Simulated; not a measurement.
Values are calculated unless marked as measured or tabulated.
Th+, 89 electrons, occupied as [Rn] 6d1 7s2 (the NIST ground configuration).

Code: a radial shooting solver on a logarithmic mesh with Libxc functionals. Model: Dirac Kohn-Sham, LDA (Slater exchange, Perdew-Wang correlation), spin-unpolarised, spherical densities, finite nucleus; open shells are shared between the two j in proportion to 2j + 1; Fermi nuclear charge, rms radius 5.7848 fm.

Energy parts (eV):
total: -721332.00
kinetic: 871992.12
electron-nucleus: -1850675.81
Hartree: 269475.36
exchange-correlation: -12123.67

Orbitals (lengths in bohr, moments of r in powers of bohr; r(90%) holds 90 % of the orbital's charge):
orbital  occ.  eigenvalue (eV)      <r>  r(90%)  small-component weight
1s1/2       2        -109590.5  0.01412  0.0261                1.21e-01
2s1/2       2        -20309.60  0.05851  0.0924                2.83e-02
2p1/2       2        -19594.16  0.04747  0.0802                2.85e-02
2p3/2       4        -16165.18  0.05742  0.0933                2.43e-02
3s1/2       2        -5094.623   0.1522   0.225                9.70e-03
3p1/2       2        -4764.546   0.1431   0.216                9.67e-03
3p3/2       4        -3979.368   0.1611   0.241                8.43e-03
3d3/2       4        -3443.226   0.1390   0.216                8.33e-03
3d5/2       6        -3281.928   0.1444   0.223                8.01e-03
4s1/2       2        -1285.251   0.3319   0.476                3.49e-03
4p1/2       2        -1136.805   0.3304   0.479                3.39e-03
4p3/2       4        -934.1784   0.3667   0.530                2.91e-03
4d3/2       4        -693.9731   0.3645   0.541                2.71e-03
4d5/2       6        -656.4738   0.3755   0.556                2.59e-03
4f5/2       6        -341.0687   0.3677   0.572                2.25e-03
4f7/2       8        -331.5069   0.3732   0.580                2.20e-03
5s1/2       2        -289.1816   0.6980   0.987                1.10e-03
5p1/2       2        -232.3782   0.7282    1.04                1.00e-03
5p3/2       4        -185.6377   0.8079    1.15                8.44e-04
5d3/2       4        -102.1304   0.9137    1.33                6.58e-04
5d5/2       6         -95.2595   0.9423    1.37                6.23e-04
6s1/2       2         -53.2709    1.532    2.17                2.71e-04
6p1/2       2         -36.7444    1.708    2.45                2.18e-04
6p3/2       4         -28.6893    1.927    2.77                1.73e-04
7s1/2       2         -10.2708    3.704    5.28                4.84e-05
6d3/2     0.4         -10.0518    2.790    4.19                8.14e-05
6d5/2     0.6          -9.4152    2.904    4.36                7.49e-05

The highest occupied level is 6d5/2 at -9.415 eV. Summed over all electrons, <r^2> = 88.95 bohr^2, which gives a Langevin (diamagnetic) susceptibility term of -70.4 x 10^-6 cm^3/mol. The density falls to 0.001 e/bohr^3 at r = 5.10 bohr. The electron density at the nucleus is 5.194e+06 e/bohr^3.

Run time: the calculation behind this took 0.25 s (wall time) on one thread (processor not recorded).
